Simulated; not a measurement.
Reactions of `CB1C[SiH2]1`.

Isolated molecules relaxed with PBE0-D4/def2-TZVP; ΔE leaves out vibrations. CCSD(T)/CBS is the MP2 limit (def2-TZVPP, def2-QZVPP) plus CCSD(T) − MP2 in def2-TZVPP, frozen cores. This one scheme is used for every species, atoms too. Double bonds are as drawn, so ΔE can hold a change between cis and trans. Open shells (•) are unrestricted, without spin–orbit coupling. Spin–orbit coupling would lower the free atoms: a little for B, C, Si. Bonds to Ge are less sure, by a few kJ/mol each and by 10 to 20 or more in all where they break to atoms, as the def2 sets lack core-valence functions. Scalar relativity is left out up to krypton. Each species was taken in one conformer, which may not be the lowest.

Problem. Order these by ΔE at CCSD(T)/CBS, lowest first. (Best estimate.)
A. `CB1C[SiH2]1` + CH₃OH → `COB1C[SiH2]1` + CH₄
B. `CB1C[SiH2]1` + `C/N=C\N` → `C/N=C\B1C[SiH2]1` + CH₃NH₂
C. `CB1C[SiH2]1` + `C[BH][GeH2][Cl]` → `ClB1C[SiH2]1` + `C[BH][GeH2][CH3]`
D. `CB1C[SiH2]1` → `BC1C[SiH2]1`
E. `CB1C[SiH2]1` → `B1C[SiH2]1` + `[CH2]` (triplet)
F. `CB1C[SiH2]1` → B• + 2 C• + 7 H• + Si•
G. `CB1C[SiH2]1` + HCl → `ClB1C[SiH2]1` + CH₄
H. `CB1C[SiH2]1` + `N/C=C\S` → `B1C[SiH2]1` + `C/C(S)=C/N`

Solution. A (-131.3 kJ/mol), G (-83.2 kJ/mol), D (-27.1 kJ/mol), C (+16.7 kJ/mol), H (+38.5 kJ/mol), B (+72.7 kJ/mol), E (+482.4 kJ/mol), F (+3942.7 kJ/mol).

Largest T1 diagnostic: 0.014, for `COB1C[SiH2]1`.

Wall times of runs on species here (2 to 14 atoms): PBE0-D4/def2-TZVPP single point (16 runs), 0.2 to 4.2 s each; MP2/def2-QZVPP single point (12 runs), 4.9 to 41 s each; PBE0-D4/def2-TZVP relaxation (16 runs), 0.65 s to 2.3 min each; CCSD(T)/def2-TZVPP single point (16 runs), 0.25 s to 17 min each. They ran on 2 to 4 threads of various AMD EPYC, Arm Neoverse and Intel Xeon processors (where recorded). Some hosts were shared with other jobs. The program was a development build.
